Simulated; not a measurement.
He, 2 electrons, occupied as [He] (the NIST ground configuration).

Calculated with a radial shooting solver on a logarithmic mesh with Libxc functionals: non-relativistic Kohn-Sham, PBE, spin-polarised, spherical densities, point nucleus.

Energy parts (eV):
total: -78.721
kinetic: 77.714
electron-nucleus: -183.118
Hartree: 55.150
exchange-correlation: -28.468

Orbitals (lengths in bohr, moments of r in powers of bohr; r(max) is where P^2 peaks):
| orbital | occ. | eigenvalue (eV) | <r^2> | r(max) |
|---|---|---|---|---|
| 1s | 2 | -15.7633 | 1.255 | 0.5603 |

The highest occupied level is 1s at -15.763 eV. Summed over all electrons, <r^2> = 2.509 bohr^2, which gives a Langevin (diamagnetic) susceptibility term of -1.99 x 10^-6 cm^3/mol.

The calculation behind this took 0.19 s of wall time on one thread (processor not recorded).
